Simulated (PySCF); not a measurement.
C2H4BFO2, SMILES B1(F)OC[C@H]1O. Geometry optimised at PBE-D3(BJ)/def2-SVP. The structure was generated by enumeration; whether it is a known compound was not checked. Other conformers were not sampled.

Calculation: PBE-D3(BJ)/def2-SVP in PySCF.

Harmonic wavenumbers (cm⁻¹): 143, 173, 240, 332, 441, 596, 626, 764, 861, 925, 986, 1080, 1121, 1130, 1152, 1238, 1297, 1373, 1420, 1494, 2984, 2995, 3061, 3719. Rotational constants (GHz): 5.289, 3.301, 2.180; symmetry number 1.

Question: Work out the zero-point energy and the ideal-gas rigid-rotor harmonic-oscillator thermochemistry at 298.15 K and 1 atm.

Answer: ZPE = ½ Σ hcν = ½ × 30150 cm⁻¹ = 180.34 kJ/mol. H − E(el) = 198.39 kJ/mol. Entropy in J/(mol K): translation 164.85, rotation 111.03, vibration 45.47, total 321.35. G − E(el) = 102.58 kJ/mol. Cp = 93.42 J/(mol K). Modes under 150 cm⁻¹ make the vibrational entropy uncertain.
